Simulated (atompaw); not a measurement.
terbium PAW (atompaw): all-electron and pseudo phase curves

```
Element                 : terbium
Generator               : atompaw 4.2.0.5
Type                    : PAW
Functional              : PBEsol
Relativity              : scalar-relativistic
Frozen core             : [Kr] 4d10 4f8
Valence charge          : 11
Reference configuration : 5s2 5p6 5d1 6s2 6p0
Partial waves           : 5s (bound): rc 1.50 bohr; 6s (bound): rc 2.90 bohr; 5p (bound): rc 1.90 bohr; 6p (bound, empty): rc 2.40 bohr; 5d (bound): rc 2.90 bohr; 5d channel at 0.6 Ry: rc 2.90 bohr
Local potential         : bessel scheme, radius 2.75 bohr
Core correction         : smooth core density matched at 2.65 bohr
Augmentation charge     : gaussian compensation charge, radius 2.20 bohr; PAW radius 2.90 bohr; waves and projectors: custom rrkj gramschmidtortho
```

The phase is arctan(r·u′/u) with u = r·R(r), unwrapped; energies in Ry, scanned from -6 to 5 Ry. A pole is an energy at which the radial function vanishes at the test radius. The pseudo phase is shifted by a multiple of π to meet the all-electron one at the reference energy, and phase errors are pseudo minus all-electron; the curves can meet again beyond the range given. Levels narrower than the energy grid can be missing from the lists of poles.

Q: For each channel, where are the poles, and over which energies does the pseudopotential scatter like the atom?

A:

```json
{"channel": "s", "radius (bohr)": "2.91", "reference energy (Ry)": "-0.31", "poles, all-electron": "-3.73, 2.34", "poles, pseudo": "-3.73, 2.08", "unbroken range about the reference energy with phases within 0.05 rad": "below 2.9", "phase error 1 Ry above the reference energy (rad)": "-0.014"}
{"channel": "p", "radius (bohr)": "2.91", "reference energy (Ry)": "-0.10", "poles, all-electron": "-1.92, 3.68", "poles, pseudo": "-1.92, 3.84", "unbroken range about the reference energy with phases within 0.05 rad": "the whole range", "phase error 1 Ry above the reference energy (rad)": "+0.009"}
{"channel": "d", "radius (bohr)": "2.91", "reference energy (Ry)": "-0.18", "poles, all-electron": "0.54", "poles, pseudo": "0.54", "unbroken range about the reference energy with phases within 0.05 rad": "the whole range", "phase error 1 Ry above the reference energy (rad)": "+0.000"}
```

Phases in the s channel:

```tsv
E (Ry)	all-electron	pseudo
-6.00	1.415	1.414
-5.76	1.411	1.410
-5.52	1.406	1.405
-5.28	1.401	1.399
-5.04	1.394	1.393
-4.80	1.387	1.385
-4.56	1.377	1.375
-4.32	1.362	1.360
-4.08	1.330	1.328
-3.84	0.954	0.949
-3.60	-1.700	-1.701
-3.36	-1.747	-1.749
-3.12	-1.769	-1.770
-2.88	-1.786	-1.788
-2.64	-1.802	-1.804
-2.40	-1.820	-1.823
-2.16	-1.841	-1.843
-1.92	-1.865	-1.867
-1.68	-1.895	-1.898
-1.44	-1.934	-1.936
-1.20	-1.986	-1.988
-0.96	-2.061	-2.063
-0.72	-2.175	-2.177
-0.48	-2.368	-2.369
-0.24	-2.720	-2.720
0.00	-3.295	-3.299
0.24	-3.849	-3.860
0.48	-4.179	-4.192
0.72	-4.361	-4.375
0.96	-4.471	-4.486
1.20	-4.544	-4.561
1.44	-4.596	-4.614
1.68	-4.636	-4.657
1.92	-4.668	-4.691
2.16	-4.694	-4.722
2.40	-4.718	-4.750
2.64	-4.739	-4.778
2.88	-4.759	-4.807
3.12	-4.779	-4.838
3.36	-4.799	-4.875
3.60	-4.819	-4.921
3.84	-4.842	-4.984
4.08	-4.867	-5.081
4.32	-4.897	-5.250
4.56	-4.934	-5.609
4.80	-4.983	-6.350
```

The atompaw run behind this took 9.4 s (wall time) on one thread (processor not recorded).
